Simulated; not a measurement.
Reactions of C₁₀H₇F₃O₂ (`O=C(CC(=O)C(F)(F)F)c1ccccc1`).

Isolated molecules relaxed with PBE0-D4/def2-TZVP; ΔE leaves out vibrations. CCSD(T)/CBS adds triple-zeta CCSD(T) − MP2 to the extrapolated MP2 energy (def2 sets, frozen cores). This one scheme is used for every species, atoms too. Functionals use def2-TZVPP. B3LYP here is the variant with VWN-RPA as its local correlation; programs differ in this. Open shells (•) are unrestricted, without spin–orbit coupling. Spin–orbit coupling would lower the free atoms: a little for C, F, O. One conformer a species, not always the lowest.

```json
{"reaction": "`O=C(CC(=O)C(F)(F)F)c1ccccc1` + `C=O` → `O=CCC(=O)C(F)(F)F` + `O=Cc1ccccc1`", "B3LYP-D4 (kJ/mol)": "-10", "ωB97X-V (kJ/mol)": "-8", "CCSD(T)/CBS(def2) (kJ/mol)": "-5"}
{"reaction": "`O=C(CC(=O)C(F)(F)F)c1ccccc1` + H₂S → `Sc1ccccc1` + `O=CCC(=O)C(F)(F)F`", "B3LYP-D4 (kJ/mol)": "49", "ωB97X-V (kJ/mol)": "51", "CCSD(T)/CBS(def2) (kJ/mol)": "51"}
{"reaction": "`O=C(CC(=O)C(F)(F)F)c1ccccc1` + CH₄ → `CC(=O)CC(=O)c1ccccc1` + `FC(F)F`", "B3LYP-D4 (kJ/mol)": "-25", "ωB97X-V (kJ/mol)": "-20", "CCSD(T)/CBS(def2) (kJ/mol)": "-23"}
{"reaction": "`O=C(CC(=O)C(F)(F)F)c1ccccc1` → 10 C• + 3 F• + 7 H• + 2 O•", "B3LYP-D4 (kJ/mol)": "10557", "ωB97X-V (kJ/mol)": "10586", "CCSD(T)/CBS(def2) (kJ/mol)": "10533"}
{"reaction": "`O=C(CC(=O)C(F)(F)F)c1ccccc1` → `O=C(/C=C(\\O)c1ccccc1)C(F)(F)F`", "B3LYP-D4 (kJ/mol)": "23", "ωB97X-V (kJ/mol)": "39", "CCSD(T)/CBS(def2) (kJ/mol)": "32"}
{"reaction": "`O=C(CC(=O)C(F)(F)F)c1ccccc1` + H₂ → `c1ccccc1` + `O=CCC(=O)C(F)(F)F`", "B3LYP-D4 (kJ/mol)": "-11", "ωB97X-V (kJ/mol)": "-13", "CCSD(T)/CBS(def2) (kJ/mol)": "-12"}
{"reaction": "`O=C(CC(=O)C(F)(F)F)c1ccccc1` + `CCC` → `CC(C)C(=O)CC(=O)c1ccccc1` + `FC(F)F`", "B3LYP-D4 (kJ/mol)": "-37", "ωB97X-V (kJ/mol)": "-32", "CCSD(T)/CBS(def2) (kJ/mol)": "-38"}
```

Largest T1 diagnostic: 0.015, for `C=O`.

Wall-clock times of runs on species here (2 to 28 atoms): PBE0-D4/def2-TZVPP single point (14 runs), 0.05 to 17 s each on 2 to 11 threads, plus one NVIDIA H100 GPU for 7 of the runs; CCSD(T)/def2-TZVPP single point (14 runs), 0.1 s to 3.4 min each on 2 to 11 threads, plus one NVIDIA H100 GPU for 7 of the runs. They ran on various AMD EPYC and Arm Neoverse processors (where recorded). Some hosts and some GPUs were shared, and the program was a development build.
